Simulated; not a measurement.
Reactions of `Cl[SiH]1CO1`.

Computed with an electronic-structure code on PBE0-D4/def2-TZVP structures; ΔE is electronic, products minus reactants. CCSD(T)/CBS adds triple-zeta CCSD(T) − MP2 to the extrapolated MP2 energy (def2 sets, frozen cores). This one scheme is used for every species. Functionals use def2-TZVPP. B3LYP here is the variant with VWN-RPA as its local correlation; programs differ in this. def2 core potentials past Kr. For Br, I, Mg, Sn outer-core shells are correlated without core-valence functions, which leaves a few kJ/mol of doubt a bond. Scalar relativity is left out up to krypton. One conformer a species, not always the lowest.

```csv
reaction,B3LYP-D4 (kJ/mol),ωB97X-V (kJ/mol)
`Cl[SiH]1CO1` + `C[CH2][Mg][NH2]` → `N[Si]1(Cl)CO1` + `C[CH2][MgH]`,-17,-19
`Cl[SiH]1CO1` + HI → `I[SiH]1CO1` + HCl,15,17
`Cl[SiH]1CO1` + `FC1=[CH][SnH2][CH2]1` → `F[Si]1(Cl)CO1` + `C1=[CH][SnH2][CH2]1`,-179,-174
`Cl[SiH]1CO1` + `[SiH3]O/C=C\Br` → `[SiH3]O[Si]1(Cl)CO1` + `C=CBr`,-187,-185
`Cl[SiH]1CO1` + `F[Si]1(Br)CC1` → `F[SiH]1CO1` + `Cl[Si]1(Br)CC1`,-6,-6
```

(1) Give the CCSD(T)/CBS values in the same order. (Estimate.)

Largest T1 diagnostic: 0.013, for `FC1=[CH][SnH2][CH2]1`.

Results:

(1) The calculation gave: -9, 10, -189, -196, -7 kJ/mol.

Wall times of runs on species here: CCSD(T)/def2-TZVPP single point (16 runs), 0.25 s to 5 min each. They ran on 2 to 4 threads of various AMD EPYC, Arm Neoverse and Intel Xeon processors (where recorded), plus one NVIDIA H100 GPU for one of the runs. Some shared hosts and GPUs; development build.
